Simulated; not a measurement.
Values are calculated unless marked as measured or tabulated.
Species: the protactinium ion Pa24+. Configuration: [Kr] 4d10 4f14 5s2 5p5.

Code: a radial shooting solver on a logarithmic mesh with Libxc functionals. Model: Dirac Kohn-Sham, relativistic LDA (MacDonald-Vosko exchange, VWN5 correlation), spin-unpolarised, spherical densities, finite nucleus; open shells fill j = l - 1/2 first; Fermi nuclear charge, rms radius 5.6995 fm.

Energy parts (Ry):
total: -53973.6912
kinetic: 65409.2344
electron-nucleus: -135870.1406
Hartree: 17220.6120
exchange-correlation: -733.3970

Orbitals (lengths in bohr, moments of r in powers of bohr):
[
 {"orbital": "1s1/2", "occ.": "2", "eigenvalue (Ry)": "-8257.583", "<r>": "0.01395"},
 {"orbital": "2s1/2", "occ.": "2", "eigenvalue (Ry)": "-1572.947", "<r>": "0.05777"},
 {"orbital": "2p1/2", "occ.": "2", "eigenvalue (Ry)": "-1519.932", "<r>": "0.04683"},
 {"orbital": "2p3/2", "occ.": "4", "eigenvalue (Ry)": "-1257.563", "<r>": "0.05685"},
 {"orbital": "3s1/2", "occ.": "2", "eigenvalue (Ry)": "-427.5093", "<r>": "0.1501"},
 {"orbital": "3p1/2", "occ.": "2", "eigenvalue (Ry)": "-403.0538", "<r>": "0.1410"},
 {"orbital": "3p3/2", "occ.": "4", "eigenvalue (Ry)": "-342.5790", "<r>": "0.1590"},
 {"orbital": "3d3/2", "occ.": "4", "eigenvalue (Ry)": "-303.1565", "<r>": "0.1370"},
 {"orbital": "3d5/2", "occ.": "6", "eigenvalue (Ry)": "-290.7076", "<r>": "0.1424"},
 {"orbital": "4s1/2", "occ.": "2", "eigenvalue (Ry)": "-138.7935", "<r>": "0.3254"},
 {"orbital": "4p1/2", "occ.": "2", "eigenvalue (Ry)": "-127.7094", "<r>": "0.3234"},
 {"orbital": "4p3/2", "occ.": "4", "eigenvalue (Ry)": "-111.8046", "<r>": "0.3587"},
 {"orbital": "4d3/2", "occ.": "4", "eigenvalue (Ry)": "-93.90881", "<r>": "0.3544"},
 {"orbital": "4d5/2", "occ.": "6", "eigenvalue (Ry)": "-90.92491", "<r>": "0.3648"},
 {"orbital": "4f5/2", "occ.": "6", "eigenvalue (Ry)": "-67.30174", "<r>": "0.3511"},
 {"orbital": "4f7/2", "occ.": "8", "eigenvalue (Ry)": "-66.51173", "<r>": "0.3561"},
 {"orbital": "5s1/2", "occ.": "2", "eigenvalue (Ry)": "-59.91742", "<r>": "0.6460"},
 {"orbital": "5p1/2", "occ.": "2", "eigenvalue (Ry)": "-55.33950", "<r>": "0.6627"},
 {"orbital": "5p3/2", "occ.": "3", "eigenvalue (Ry)": "-50.79188", "<r>": "0.7186"}
]

The highest occupied level is 5p3/2 at -691.06 eV. For comparison, the ionisation energy in NIST's Atomic Spectra Database is 720 eV (theoretical). In exact Kohn-Sham theory the highest level is minus the ionisation energy, but local and semilocal functionals leave it too shallow, through self-interaction and a potential that decays too fast; potentials with the right tail come closer.

Beside tabulated values, note that spin-unpolarised runs miss the spin-polarisation part of the exchange energy of open shells.

Run time: the run behind this took 0.13 s on one thread (processor not recorded).
